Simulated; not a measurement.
Gd I, configuration [Xe] 4f7 5d1 6s2.

Method: scalar-relativistic Kohn-Sham, BLYP, spin-polarised, spherical densities, point nucleus; open shells are filled with parallel spins first (spin-orbit coupling, left out, can overturn this in heavy ions); computed with a radial shooting solver on a logarithmic mesh with Libxc functionals.

Energy parts (hartree):
| part | energy |
|---|---|
| total | -11272.2938 |
| kinetic | 12105.7180 |
| electron-nucleus | -27499.0404 |
| Hartree | 4370.7719 |
| exchange-correlation | -249.7434 |

Orbitals (lengths in bohr, moments of r in powers of bohr):
\begin{tabular}{lrrr}
orbital & occ. & eigenvalue (hartree) & <1/r> \\ \hline
1s up & 1 & -1841.495 & 71.67 \\
1s down & 1 & -1841.495 & 71.67 \\
2s up & 1 & -304.0140 & 16.62 \\
2s down & 1 & -304.0110 & 16.62 \\
2p up & 3 & -270.5324 & 15.52 \\
2p down & 3 & -270.5302 & 15.52 \\
3s up & 1 & -67.39020 & 6.096 \\
3s down & 1 & -67.29470 & 6.103 \\
3p up & 3 & -57.02048 & 5.731 \\
3p down & 3 & -56.92543 & 5.737 \\
3d up & 5 & -43.32328 & 5.438 \\
3d down & 5 & -43.24973 & 5.444 \\
4s up & 1 & -13.62753 & 2.571 \\
4s down & 1 & -13.40132 & 2.570 \\
4p up & 3 & -10.20958 & 2.363 \\
4p down & 3 & -9.98592 & 2.362 \\
4d up & 5 & -5.48342 & 2.083 \\
4d down & 5 & -5.26387 & 2.079 \\
4f up & 7 & -0.37218 & 1.533 \\
4f down & 0 & -0.17842 & 1.484 \\
5s up & 1 & -1.85909 & 1.002 \\
5s down & 1 & -1.74120 & 0.9840 \\
5p up & 3 & -1.02389 & 0.8442 \\
5p down & 3 & -0.93244 & 0.8232 \\
5d up & 1 & -0.10052 & 0.4856 \\
5d down & 0 & -0.06422 & 0.4376 \\
6s up & 1 & -0.15271 & 0.3215 \\
6s down & 1 & -0.13526 & 0.3067 \\
6p up & 0 & -0.04652 & 0.2213 \\
6p down & 0 & -0.03933 & 0.2076 \\
\end{tabular}

The highest occupied level is 5d up at -2.735 eV. The configuration is held as typed, so some empty levels lie below it. Summed over all electrons, <r^2> = 82.56 bohr^2, which gives a Langevin (diamagnetic) susceptibility term of -65.4 x 10^-6 cm^3/mol. Spin moment in Bohr magnetons: 8. For comparison, the ionisation energy in NIST's Atomic Spectra Database is 6.150 eV (measured). In exact Kohn-Sham theory the highest level is minus the ionisation energy, but local and semilocal functionals leave it too shallow, through self-interaction and a potential that decays too fast; potentials with the right tail come closer.

Time and hardware: the run behind this took 0.33 s of wall time on one thread (processor not recorded).
